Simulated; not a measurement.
Results at the PBE0-D4/def2-TZVP geometry: LUMO energy (PBE/def2-TZVPP) -1.07 eV; HOMO energy (B3LYP/def2-TZVPP) -6.27 eV; LUMO energy (PBE0/def2-TZVPP) -0.24 eV.

Task: Which molecule gave them?
A. `C1[CH2][GeH2][SiH2]1`
B. `C=C(C)CN`
C. `C[CH]1[SiH2][GeH2]1`
D. `[SnH3][SiH]1CO1`

Result: C. The others give `C=C(C)CN`: -0.62, -6.73, 0.39; `C1[CH2][GeH2][SiH2]1`: -0.77, -7.12, 0.05; `[SnH3][SiH]1CO1`: -1.80, -7.28, -1.01.

B3LYP here is the variant with VWN-RPA as its local correlation; programs differ in this.

Wall-clock time of a run on species here: PBE0-D4/def2-TZVP vibrational analysis, 97 s. It ran on 4 threads of Intel Xeon Platinum 8488C. Shared host; development build.
